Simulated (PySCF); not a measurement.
Compound: C₃H₆BrFSi.
SMILES: `C=CC[Si@@H](F)Br`

Torsions of this conformer, `[CH2:1]=[CH:2][CH2:3][Si@@H:4]([F:5])[Br:6]`: C1–C2–C3–Si4 -102°, C2–C3–Si4–F5 -179°.

The closed-shell ground state was solved at several levels (PySCF, density fitting, gas phase). Geometry: PBE0-D3(BJ)/def2-SVP, one conformer, isolated molecule. Relativistic effects, spin–orbit coupling among them, are left out although an element past zinc is present.

| level | basis functions | HOMO (eV) | LUMO (eV) | gap (eV) | dipole (D) |
| --- | --- | --- | --- | --- | --- |
| BLYP/pcSseg-1 | 163 | -6.28 | -1.08 | 5.20 | 1.74 |
| BP86/pcSseg-1 | 163 | -6.57 | -1.36 | 5.21 | 1.83 |
| HF/pcSseg-1 | 163 | -10.02 | 3.51 | 13.53 | 2.21 |
| OPBE/pcSseg-1 | 163 | -6.44 | -1.15 | 5.29 | 1.87 |
| LDA/pcSseg-1 | 163 | -6.64 | -1.51 | 5.13 | 1.86 |
| KT2/pcSseg-1 | 163 | -6.48 | -1.29 | 5.19 | 1.85 |
| B3LYP/pcSseg-1 | 163 | -7.37 | -0.47 | 6.90 | 1.89 |
| PBE/pcSseg-1 | 163 | -6.46 | -1.26 | 5.20 | 1.80 |
| B97-D/pcSseg-1 | 163 | -6.41 | -1.14 | 5.27 | 1.85 |

Q: What might KT3/pcSseg-1 (163 basis functions) give for the same quantities?

A: HOMO -6.47 eV, LUMO -1.20 eV, gap 5.27 eV, dipole 1.81 D.

Q: Over all these levels, which gives the widest orbital gap and which the narrowest?

A: HF/pcSseg-1 (Hartree–Fock, all exact exchange) has the widest, 13.53 eV, and LDA/pcSseg-1 (LDA) the narrowest, 5.13 eV. From the narrowest to the widest the HOMO moves by -3.38 eV and the LUMO by +5.02 eV.

Q: In the pcSseg-1 basis, how does the gap go with the fixed share of exact exchange?

A: LDA (0 %) 5.13 eV; KT2 (0 %) 5.19 eV; BLYP (0 %) 5.20 eV; PBE (0 %) 5.20 eV; BP86 (0 %) 5.21 eV; KT3 (0 %) 5.27 eV; B97-D (0 %) 5.27 eV; OPBE (0 %) 5.29 eV; B3LYP (20 %) 6.90 eV; HF (100 %) 13.53 eV. Each rise in the share widens the gap here.

Q: How far do the dipole and the HOMO energy spread over the levels?

A: The dipole runs from 1.74 to 2.21 D (mean 1.87 D) and the HOMO from -10.02 to -6.28 eV.

Cost: 10 timed runs behind this (inputs of 12 atoms) needed 12 to 28 s of wall time each (median 26 s), on one thread of Arm Neoverse V1. Of these: HF/pcSseg-1 NMR shielding, 12 s; OPBE/pcSseg-1 NMR shielding, 25 s; BLYP/pcSseg-1 NMR shielding, 26 s; PBE/pcSseg-1 NMR shielding, 26 s; KT3/pcSseg-1 NMR shielding, 26 s; B3LYP/pcSseg-1 NMR shielding, 28 s. This isn't a like-for-like benchmark. The hosts were shared with other jobs.
